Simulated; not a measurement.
The gradient vanishes at this geometry of C3H12Si2 (drawn as CC(C)([SiH3])[SiH3]) (point group Cs).

```xyz
17

C     -0.1859    -0.8254     1.3757
C     -0.0953     0.0102     0.0896
C     -1.3525     0.8809    -0.0584
Si     1.4627     1.0979     0.1164
Si     0.0270    -1.1507    -1.3911
H     -1.0747    -1.4664     1.3627
H     -0.2624    -0.1834     2.2599
H      0.6852    -1.4704     1.5171
H     -1.4597     1.5677     0.7881
H     -2.2553     0.2605    -0.0887
H     -1.3365     1.4866    -0.9681
H      1.0929     2.5360     0.0076
H      2.2141     0.8961     1.3859
H      2.3826     0.7785    -1.0120
H      1.2313    -2.0190    -1.2810
H     -1.1828    -2.0216    -1.4432
H      0.1089    -0.3775    -2.6607
```
Charge 0, spin multiplicity 1.

### Question
Minimum or saddle, according to PBE0/def2-TZVP, restricted?

### Answer
First-order saddle, 137i cm⁻¹. Harmonic wavenumbers (cm⁻¹): 137i, 166, 189, 202, 245, 245 (the lowest ones). The lowest imaginary mode moves mainly H13, H12, H14. Stepping along it and relaxing lowers the energy by 1.94 kcal/mol: the bonds are kept (that point against this one: another conformation, H–Si–C–Si torsions 60/61/180° against 0/60/120/180°), and the point group is then C2v (minimum).
